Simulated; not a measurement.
Molecule: 3-methylpyridine, C6H7N (charge 0, singlet). SMILES: c1(C)cnccc1
Geometry: optimised at B3LYP-D3(BJ)/def2-TZVP.

Cost and error of B3LYP with the program in habitual basis sets for the enthalpy of formation at 298 K (kcal/mol). Terms: 6-311+G** with 5d; non-relativistic; open shells spin-unrestricted; six Cartesian d functions in 6-31G* and its kin unless marked 5d; dispersion terms only where a functional's name holds one; spin-orbit terms left out; LANL2DZ all-electron up to Ne. Ab initio and DFT rows: single points at B3LYP-D3(BJ) geometries, with unscaled harmonic terms from B3LYP/6-31G* at its own minima, enthalpies of formation by atomisation with measured atoms. Costs are core time of energy and forces over that of the cheapest set, on one shared machine, to one figure and rough; under a factor of 2 they don't order.

Measured values: CRC Handbook, as tabulated in the package chemicals; they hold spin-orbit and core effects, anharmonicity. 

Value to compare with: 25.4 kcal/mol.

| level | relative cost | enthalpy of formation at 298 K (kcal/mol) | error |
|---|---|---|---|
| B3LYP/STO-3G | 1× | -167.4 | -192.8 |
| B3LYP/3-21G | 1× | 65.5 | 40.1 |
| B3LYP/6-31G | 2× | 70.0 | 44.6 |
| B3LYP/LANL2DZ | 2× | 93.2 | 67.8 |
| B3LYP/6-31G* | 3× | 31.2 | 5.8 |
| B3LYP/def2-SVP | 3× | 16.2 | -9.2 |
| B3LYP/cc-pVDZ | 3× | 51.2 | 25.8 |
| B3LYP/6-31G** | 3× | 24.7 | -0.7 |
| B3LYP/6-31+G* | 4× | 45.3 | 19.9 |
| B3LYP/6-311+G** | 5× | 43.3 | 17.9 |

The dearest set gives 17.9 kcal/mol. A small set can land close by cancelling terms.
